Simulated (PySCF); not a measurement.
Isomers of C7H12FOP.

All values: PBE0/pcSseg-1 (PySCF) at GFN2-xTB geometries, gas phase, one conformer each.

(1) Rank by the lowest Hirshfeld charge on any atom, highest value first.
A. `[CH3:1][C:2]1=[C:3]([F:4])[P@:5]1(=[O:6])[CH2:7][CH:8]([CH3:9])[CH3:10]` with C3–P5–C7–C8 107°, P5–C7–C8–C9 178°
B. `[CH3:1][CH2:2][C:3]1=[C:4]([F:5])[P:6]1[CH2:7][CH2:8][O:9][CH3:10]` with C1–C2–C3–C4 -7°, C4–P6–C7–C8 -108°, P6–C7–C8–O9 30°, C7–C8–O9–C10 -175°
C. `[CH3:1][CH:2]([CH3:3])[C:4]1=[C:5]([F:6])[CH2:7][P@H:8](=[O:9])[CH2:10]1` with C1–C2–C4–C5 -112°, C4–C5–C7–P8 -17°, C5–C7–P8–O9 150°, C7–P8–C10–C4 -25°, C2–C4–C10–P8 -162°

(2) Rank by dipole moment, highest first.
A. `[CH3:1][O:2][CH2:3][CH2:4][P:5]1[CH:6]=[C:7]([F:8])[CH2:9][CH2:10]1` with C1–O2–C3–C4 -171°, O2–C3–C4–P5 35°, C3–C4–P5–C6 174°, C4–P5–C6–C7 94°, C6–C7–C9–C10 11°, C7–C9–C10–P5 -15°, C4–P5–C10–C9 -84°
B. `[CH3:1][CH2:2][C:3]1=[C:4]([F:5])[P:6]1[CH2:7][CH2:8][O:9][CH3:10]` with C1–C2–C3–C4 -7°, C4–P6–C7–C8 -108°, P6–C7–C8–O9 30°, C7–C8–O9–C10 -175°
C. `[CH3:1][CH:2]([CH3:3])[C:4]1=[C:5]([F:6])[CH2:7][P@H:8](=[O:9])[CH2:10]1` with C1–C2–C4–C5 -112°, C4–C5–C7–P8 -17°, C5–C7–P8–O9 150°, C7–P8–C10–C4 -25°, C2–C4–C10–P8 -162°
D. `[CH3:1][C:2]1=[C:3]([F:4])[P@:5]1(=[O:6])[CH2:7][CH:8]([CH3:9])[CH3:10]` with C3–P5–C7–C8 107°, P5–C7–C8–C9 178°

(3) Rank by HOMO–LUMO gap, highest first.
A. `[CH3:1][O:2][CH2:3][CH2:4][P:5]1[CH:6]=[C:7]([F:8])[CH2:9][CH2:10]1` with C1–O2–C3–C4 -171°, O2–C3–C4–P5 35°, C3–C4–P5–C6 174°, C4–P5–C6–C7 94°, C6–C7–C9–C10 11°, C7–C9–C10–P5 -15°, C4–P5–C10–C9 -84°
B. `[CH3:1][CH:2]([CH3:3])[C:4]1=[C:5]([F:6])[CH2:7][P@H:8](=[O:9])[CH2:10]1` with C1–C2–C4–C5 -112°, C4–C5–C7–P8 -17°, C5–C7–P8–O9 150°, C7–P8–C10–C4 -25°, C2–C4–C10–P8 -162°
C. `[CH3:1][C:2]1=[C:3]([F:4])[P@:5]1(=[O:6])[CH2:7][CH:8]([CH3:9])[CH3:10]` with C3–P5–C7–C8 107°, P5–C7–C8–C9 178°

## Answers

(1) B (-0.138 e), A (-0.380 e), C (-0.402 e).

(2) D (3.81 D), C (3.28 D), A (3.06 D), B (2.15 D).

(3) C (7.66 eV), B (7.44 eV), A (6.55 eV).

All values together:

| SMILES | μ (D) | HOMO (eV) | LUMO (eV) | lowest IAO charge (e) | highest IAO charge (e) | lowest Hirshfeld charge (e) | highest Hirshfeld charge (e) |
| --- | --- | --- | --- | --- | --- | --- | --- |
| CC(C)C1=C(F)C[P@H](=O)C1 | 3.28 | -7.25 | 0.19 | -0.903 (O) | +1.428 (P) | -0.402 (O) | +0.421 (P) |
| CCC1=C(F)P1CCOC | 2.15 | -6.09 | 0.54 | -0.464 (C) | +0.477 (P) | -0.138 (C) | +0.107 (P) |
| COCCP1C=C(F)CC1 | 3.06 | -6.13 | 0.42 | -0.444 (C) | +0.517 (P) | -0.147 (C) | +0.137 (P) |
| CC1=C(F)[P@]1(=O)CC(C)C | 3.81 | -7.64 | 0.02 | -0.882 (O) | +1.450 (P) | -0.380 (O) | +0.398 (P) |

Conformers: `[CH3:1][CH:2]([CH3:3])[C:4]1=[C:5]([F:6])[CH2:7][P@H:8](=[O:9])[CH2:10]1` with C1–C2–C4–C5 -112°, C4–C5–C7–P8 -17°, C5–C7–P8–O9 150°, C7–P8–C10–C4 -25°, C2–C4–C10–P8 -162°; `[CH3:1][CH2:2][C:3]1=[C:4]([F:5])[P:6]1[CH2:7][CH2:8][O:9][CH3:10]` with C1–C2–C3–C4 -7°, C4–P6–C7–C8 -108°, P6–C7–C8–O9 30°, C7–C8–O9–C10 -175°; `[CH3:1][O:2][CH2:3][CH2:4][P:5]1[CH:6]=[C:7]([F:8])[CH2:9][CH2:10]1` with C1–O2–C3–C4 -171°, O2–C3–C4–P5 35°, C3–C4–P5–C6 174°, C4–P5–C6–C7 94°, C6–C7–C9–C10 11°, C7–C9–C10–P5 -15°, C4–P5–C10–C9 -84°; `[CH3:1][C:2]1=[C:3]([F:4])[P@:5]1(=[O:6])[CH2:7][CH:8]([CH3:9])[CH3:10]` with C3–P5–C7–C8 107°, P5–C7–C8–C9 178°.

Run times: 4 timed runs behind this (PBE0/pcSseg-1 NMR shielding; inputs of 22 atoms) took 48 s to 4.1 min of wall time each, on one thread of Arm Neoverse V2 (where recorded). Some hosts were shared, so the times are rough.
